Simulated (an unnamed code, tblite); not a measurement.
InCl3 adduct: gap (eV) at several levels, gas phase, relaxed structures; the unnamed code, xTB through tblite. Core potentials for In in the def2 sets, no spin–orbit coupling. The structures are stationary points that may keep the symmetry of their start.

```tsv
species	state	geometry	GFN1-xTB	GFN2-xTB	PBE-D4/def2-SVP	PBE-D4/def2-TZVP	PBE0-D4/def2-SVP	PBE0-D4/def2-TZVP
In(SeMe2)Cl3 (C2H6Cl3InSe)	singlet	B3LYP-D4/def2-SVP	4.13	3.20	4.14	4.09	6.24	6.15
In(py)Cl3 (C5H5Cl3InN)	singlet	PBE-D4/def2-SVP	3.37	2.67	3.45	3.63	5.78	5.95
In(PMe3)Cl3 (C3H9Cl3InP)	singlet	PBE0-D4/def2-SVP	4.44	3.86	4.52	4.46	6.68	6.59
In(IMe)Cl3 (C5H8Cl3InN2)	singlet	PBE-D4/def2-SVP	4.25	3.53	4.25	4.41	6.59	6.72
```

Problem. Estimate the rows for In(H2S)Cl3 (InH2SCl3) (singlet, B3LYP-D4/def2-SVP geometry); In(pzH)Cl3 (C3H4Cl3InN2) (singlet, PBE-D4/def2-SVP geometry).

Solution. 
```csv
species,state,geometry,GFN1-xTB,GFN2-xTB,PBE-D4/def2-SVP,PBE-D4/def2-TZVP,PBE0-D4/def2-SVP,PBE0-D4/def2-TZVP
In(H2S)Cl3 (InH2SCl3),singlet,B3LYP-D4/def2-SVP,4.34,3.24,4.12,4.18,6.43,6.48
In(pzH)Cl3 (C3H4Cl3InN2),singlet,PBE-D4/def2-SVP,4.39,3.41,4.31,4.36,6.65,6.68
```

Over the 6 species that have every level, the mean is 4.15 at GFN1-xTB, 3.32 at GFN2-xTB, 4.13 at PBE-D4/def2-SVP, 4.19 at PBE-D4/def2-TZVP, 6.40 at PBE0-D4/def2-SVP, 6.43 at PBE0-D4/def2-TZVP. Orbital gaps grow with the share of exact exchange and aren't one observable across functionals.
